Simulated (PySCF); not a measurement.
Static polarisabilities and like-pair C6 coefficients by linear response at wB97X-D/def2-SVPD (PySCF, frozen core in the response, non-relativistic, gas phase), PBE0-D3(BJ)/def2-SVP geometries, one conformer each; atomic units unless stated.

```csv
label,species,α,C6
P,`CO[SiH2]OCO[SiH3]`,88.4,3186
Q,`CCc1ccncc1`,87.1,3013
R,`NCC1=C[C@@H]2[C@@H]3[C@H]1[C@H]23`,81.7,2832
S,`N#C[C@@H]1CC=CCC1`,82.3,2897
```

Task: Estimate the unlike-pair coefficients by the rule C6(AB) = 2·C6(AA)·C6(BB) / [C6(AA)·αB/αA + C6(BB)·αA/αB], and compare with the geometric mean.

Result: 
```
pair  combination rule  geometric mean  ratio
  PQ              3098            3098  1.000
  PR              3003            3004  1.000
  PS              3037            3038  1.000
  QR              2920            2921  0.999
  QS              2952            2954  0.999
  RS              2864            2864  1.000
```

The rule is exact for one-pole polarisabilities and never exceeds the geometric mean; the two meet where both partners have the same effective excitation energy. These unlike-pair values are estimates, not computed integrals.

Cost: 4 timed runs behind this (TDDFT wB97X-D/def2-SVPD; inputs of 17 atoms) took 82 s to 2.5 min of wall time each, on one thread of Arm Neoverse N1 (where recorded). Some hosts were shared, so the times are rough.
